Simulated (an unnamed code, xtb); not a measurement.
GFN-FF against PBE0-D3(BJ) for C2H7FSi (SMILES CC[SiH2]F), multiplicity 1. Each level is taken at its own relaxed geometries (xtb for GFN-FF, GFN1-xTB, GFN2-xTB; the unnamed code for the rest; where no basis is named, def2-TZVP; correlated levels with the program's default frozen cores; DFT functionals carry a dispersion term only where D3 is named; B3LYP without a tag has the VWN-RPA local term).

The structure compared is the lowest at PBE0-D3(BJ) among those that both levels reach and that pass the checks made (modes over 15 cm⁻¹, clear bonding, no singlet with degenerate open orbitals and, where defined, T1 under 0.022 for singlets or 0.03 for open shells and <S²> within 0.1 of the pure value). Its geometry at GFN-FF:

```xyz
11

C      0.5400    -1.0533     0.7336
C     -0.6163    -0.1422     0.4195
Si    -0.1416     1.0990    -0.9141
F      0.5549     0.3489    -2.1522
H      1.3947    -0.4894     1.1129
H      0.2804    -1.8055     1.4823
H      0.8769    -1.5786    -0.1626
H     -1.4763    -0.7011     0.0438
H     -0.9510     0.4119     1.2995
H      0.8340     2.0744    -0.4193
H     -1.2955     1.8358    -1.4433
```
Charge 0, spin multiplicity 1.

At GFN-FF another end (bonds 1 C–C, 6 C–H, 1 C–Si, 1 F–Si, 1 H–Si; C1) lies 6.0 kcal/mol lower (it started with one H moved from Si onto C, so its force-field topology differs and the gap is no measure of relative stability); it is left out because the other level gives no like end that passes the checks.

```tsv
quantity	GFN-FF	GFN1-xTB	GFN2-xTB	B3LYP/6-31G*	HF/STO-3G	LDA/6-31G*	PBE0-D3(BJ)	MP2	GFN-FF − PBE0-D3(BJ)
mean C–C bond (Å)	1.505	1.547	1.528	1.540	1.543	1.521	1.527	1.533	-0.022
mean C–H bond (Å)	1.092	1.095	1.090	1.097	1.086	1.107	1.094	1.093	-0.002
mean C–Si bond (Å)	1.883	1.908	1.898	1.876	1.865	1.857	1.859	1.861	+0.024
mean F–Si bond (Å)	1.606	1.587	1.613	1.620	1.622	1.614	1.606	1.609	+0.001
mean Si–H bond (Å)	1.467	1.447	1.456	1.489	1.424	1.505	1.486	1.477	-0.019
```

The ab initio and DFT runs are restricted. MP2 started from a stationary point reached with PBE0-D3(BJ)/def2-TZVP. Only some starts were tried; other isomers or loose complexes may lie lower. 

PBE0-D3(BJ) is itself an approximate functional, so these are differences between two approximations. Differences are taken before rounding.
GFN-FF builds its bonding topology from the geometry at which each relaxation starts.
Bonds are judged by distance (1.2 times the sum of covalent radii, 1.32 for bridging hydrogen, 1.5 where pieces are held stiffly; atoms across a flat four-ring of two O, N, S or halogen bridges, and doubly bridged s-block atoms, are not joined).
